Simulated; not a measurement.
Program: an electronic-structure code. Geometries: PBE0-D4/def2-TZVP. ΔE: electronic, gas phase. CBS: MP2 limit from def2 TZ/QZ plus the TZ coupled-cluster correction, frozen cores. This one scheme is used for every species, atoms too. For atomizations the MP2-based limit and the directly extrapolated one differ by several kJ/mol either way, and by 10 to 25 for some Ge, Se and Sn compounds, so smaller differences from it don't rank the levels. DFT in def2-TZVPP. HSE06 is defined as in plane-wave codes. No spin–orbit coupling; open shells (•) take unrestricted orbitals. Spin–orbit coupling would lower the free atoms: a little for C, F, O, S, Si. One conformer a species, not always the lowest.

`C[Si](O)(F)S` → C• + F• + 5 H• + O• + S• + Si•  (atomization)

`C[Si](O)(F)S`:

Z-matrix (Å, degrees):
```
C
Si 1 1.845
H 1 1.093 2 110.3
H 1 1.092 2 110.8 3 -119.6
H 1 1.092 2 110.6 3 120.0
O 2 1.635 1 114.6 3 -63.4
F 2 1.602 1 107.9 3 54.7
S 2 2.118 1 108.8 3 175.5
H 6 0.959 2 117.2 1 92.3
H 8 1.344 2 93.4 1 166.8
```

```tsv
level	ΔE (kJ/mol)	difference from CCSD(T)/CBS
BLYP-D4	3808.6	-44.4
r2SCAN-D4	3849.3	-3.7
HSE06-D4	3816.0	-37.0
BHLYP-D4	3710.1	-142.9
ωB97M-V	3855.3	2.3
B2PLYP	3786.9	-66.1
HSE06	3797.9	-55.1
CAM-B3LYP	3822.2	-30.8
LC-ωPBE	3809.6	-43.4
HF/def2-TZVPP	2816.4	-1036.6
SCS-MP2/def2-TZVPP	3789.2	-63.8
CCSD/def2-TZVPP	3684.9	-168.1
CCSD(T)/def2-TZVPP	3739.7	-113.3
HF/def2-QZVPP	2824.4	-1028.6
MP2/CBS(def2)	3936.3	83.3
CCSD/CBS(def2)	3798.2	-54.8
CCSD(T)/CBS	3853.0	0
```

Largest T1 diagnostic among the species: 0.012.

The D4 term adds +37.1 kJ/mol with B3LYP and +19.4 kJ/mol with PBE0; it sums over pairs of atoms, weighted by their polarisabilities, and B3LYP, whose exchange is more repulsive, gets the larger term. In def2-TZVPP, CCSD(T) changes the Hartree–Fock value by +923.3 kJ/mol (the triples alone add +54.8 kJ/mol) and MP2 changes it by +1006.7 kJ/mol; breaking electron pairs costs correlation energy, which Hartree–Fock lacks.

B3LYP here is the variant with VWN-RPA as its local correlation; programs differ in this.

Wall times of runs on species here (10 atoms): BLYP-D4/def2-TZVPP single point, 2 s; PBE0-D4/def2-TZVPP single point, 3.1 s; r2SCAN-D4/def2-TZVPP single point, 4.8 s; wB97M-V/def2-TZVPP single point, 12 s; PBE0-D4/def2-TZVP relaxation, 33 s; CCSD(T)/def2-TZVPP single point, 2.5 min. They ran on 4 threads of Arm Neoverse V1. The hosts were shared, and the program was a development build.
